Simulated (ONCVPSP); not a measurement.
# U: one change to an ONCV potential, before and after

U, optimised norm-conserving Vanderbilt (ONCV), made with ONCVPSP 4.0.1 (LDA (Perdew-Wang 92), scalar-relativistic). Core [Xe] 4f14 5d10, reference 5f3 6s2 6p6 6d1 7s2. Waves: 6s+7s: rc 1.85 bohr, ncon 4, nbas 8, qcut 5.1 1/bohr, 2 projectors; 6p: rc 2.55 bohr, ncon 4, nbas 9, qcut 4.8 1/bohr, 2 projectors, debl 3.9 Ha; 6d: rc 3.80 bohr, ncon 4, nbas 8, qcut 4.4 1/bohr, 2 projectors, debl 3.8 Ha; 5f: rc 1.60 bohr, ncon 4, nbas 8, qcut 9.5 1/bohr, 2 projectors, debl 2 Ha. Local part: polynomial inside 1.50 bohr (lpopt 5, dvloc0 0 Ha). Core correction: Teter function, fcfact 1.5, rcfact 1.75.

Change: all radii but the core radius scaled by about 1.08 (s 2.00, p 2.76, d 4.12, f 1.74 bohr); local potential polynomial inside 1.62 bohr (lpopt 5, dvloc0 0 Ha).

Cutoffs: the cutoffs (Ha) at which the residual kinetic energy of the hardest occupied pseudo-wave falls to 1 and 0.1 mHa per electron; they do not see the model core or the augmentation charge, which bear on the density cutoff. Errors are all-electron minus pseudo energies relative to the spin-unpolarised reference configuration.

Problem. Predict the effect on cutoff, ghosts and configuration errors.

Solution. The potential gets neither clearly harder nor softer (38 Ha and 43 Ha → 36 Ha and 40 Ha); the bound ghost in s disappears; the lowest positive-energy flag moves from p at 105.2 eV to s at 21.2 eV; of the 3 tests that both files solve, the error grows in 2 and shrinks in 1 by more than 15 % and 0.3 meV (median size 12.0 → 13.3 meV).

| quantity | base | changed |
| --- | --- | --- |
| cutoff, loose | 38 Ha | 36 Ha |
| cutoff, tight | 43 Ha | 40 Ha |
| loose cutoff by channel | s 12 Ha, p 6.5 Ha, d 4.8 Ha, f 38 Ha | s 11 Ha, p 4.7 Ha, d 4.7 Ha, f 36 Ha |
| bound ghosts | s | none |
| GHOST(+) flags under 300 eV | p at 105.2 eV, d at 152.2 eV | s at 21.2 eV, d at 64.7 eV, d at 112.9 eV, p at 118.2 eV |
| tests with a reliable result | 3 of 4 | 3 of 4 |
| error for 5f3 6s2 6p6 6d1 7s1, meV [ΔE 6.93 eV] | -4.0 | -13 |
| error for 5f3 6s2 6p6 6d1 7s0, meV [ΔE 19.26 eV] | -12 | -68 |
| error for 5f2 6s2 6p6 6d2 7s2, meV [ΔE 2.17 eV] | +39 | +1.6 |
| rms error of d²Exc/dni dnj with the model core, mHa | 2.37 | 2.34 |

 A true bound ghost makes a file unfit for plane-wave use even where its test errors are small: the radial tests pick states by their node count and pass the ghost by.

Run times: of two timed runs behind this, the shorter took 7.4 s of wall time and the longer 8.4 s, on one thread (processor not recorded).
